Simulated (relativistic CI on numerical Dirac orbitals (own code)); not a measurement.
**Inner-shell lines of Pt XLIX**

Computed by Dirac-Coulomb-Breit CI, separate exchange-only KLI orbitals for each configuration, QED by a radiative potential, valence Slater integrals scaled by 0.85 (own radial code, finite nucleus).

Configuration list (outside the closed core [Ne] 3s2 3d10): 3p⁶4s², 3p⁵4s²4d, 3p⁵4s²5s, 3p⁵4s²5d, 3p⁵4s4p5d, 3p⁶4s4p, 3p⁵4s4p5s. Levels of other configurations are missing.

The table holds the strongest lines. The upper levels have an inner-shell vacancy. Auger decay, open to those above the ionisation limit, is not computed, and radiative decays to configurations outside the model are missing too. Absolute energies can be off by a few tenths of a per cent, and at this charge the scaling can make term splittings too narrow, so close lines can change order. LS names give the leading component, which can be well under half, for lower levels too. Brackets number the levels in order of energy.

| E (eV) | Upper | Lower | A (s⁻¹) | gA (s⁻¹) |
| --- | --- | --- | --- | --- |
| 2701.2 | 3p⁵4s²4d ¹P°1 [12] | 3p⁶4s² ¹S0 [1] | 1.40e+14 | 4.19e+14 |
| 3072.6 | 3p⁵4s²4d ³D°1 [15] | 3p⁶4s² ¹S0 [1] | 6.35e+13 | 1.91e+14 |
| 3596.0 | 3p⁵4s4p5d ³D1 [70] | 3p⁶4s4p ³P°1 [3] | 4.61e+13 | 1.38e+14 |
| 3596.2 | 3p⁵4s4p5d ³P2 [72] | 3p⁶4s4p ³P°1 [3] | 2.85e+13 | 1.42e+14 |
| 3596.3 | 3p⁵4s4p5d ³D1 [66] | 3p⁶4s4p ³P°0 [2] | 6.93e+13 | 2.08e+14 |
| 3597.3 | 3p⁵4s4p5d ³P2 [100] | 3p⁶4s4p ³P°2 [4] | 4.28e+13 | 2.14e+14 |
| 3597.6 | 3p⁵4s4p5d ³D2 [77] | 3p⁶4s4p ³P°1 [3] | 3.91e+13 | 1.96e+14 |
| 3598.0 | 3p⁵4s²5d ¹P°1 [34] | 3p⁶4s² ¹S0 [1] | 7.43e+13 | 2.23e+14 |
| 3598.6 | 3p⁵4s4p5d ³P1 [101] | 3p⁶4s4p ³P°2 [4] | 6.39e+13 | 1.92e+14 |
| 3598.7 | 3p⁵4s4p5d ¹D2 [127] | 3p⁶4s4p ¹P°1 [5] | 3.81e+13 | 1.90e+14 |
| 3599.0 | 3p⁵4s4p5d ³D3 [103] | 3p⁶4s4p ³P°2 [4] | 2.84e+13 | 1.99e+14 |
| 3599.1 | 3p⁵4s4p5d ¹P1 [128] | 3p⁶4s4p ¹P°1 [5] | 7.09e+13 | 2.13e+14 |
| 3599.3 | 3p⁵4s4p5d ³P2 [104] | 3p⁶4s4p ³P°2 [4] | 2.27e+13 | 1.14e+14 |
| 3982.0 | 3p⁵4s4p5d ³D2 [157] | 3p⁶4s4p ³P°1 [3] | 2.00e+13 | 9.98e+13 |
| 3982.5 | 3p⁵4s4p5d ³D1 [158] | 3p⁶4s4p ³P°1 [3] | 3.05e+13 | 9.14e+13 |
| 3982.8 | 3p⁵4s4p5d ³D1 [155] | 3p⁶4s4p ³P°0 [2] | 3.09e+13 | 9.28e+13 |
| 3984.2 | 3p⁵4s²5d ³D°1 [143] | 3p⁶4s² ¹S0 [1] | 3.67e+13 | 1.10e+14 |
| 3985.5 | 3p⁵4s4p5d ³D2 [174] | 3p⁶4s4p ³P°2 [4] | 2.48e+13 | 1.24e+14 |
| 3985.5 | 3p⁵4s4p5d ³D3 [175] | 3p⁶4s4p ³P°2 [4] | 3.51e+13 | 2.45e+14 |
| 3985.8 | 3p⁵4s4p5d ³F2 [191] | 3p⁶4s4p ¹P°1 [5] | 3.44e+13 | 1.72e+14 |

Cost: the run behind this took 0.5 s on one thread (processor not recorded).
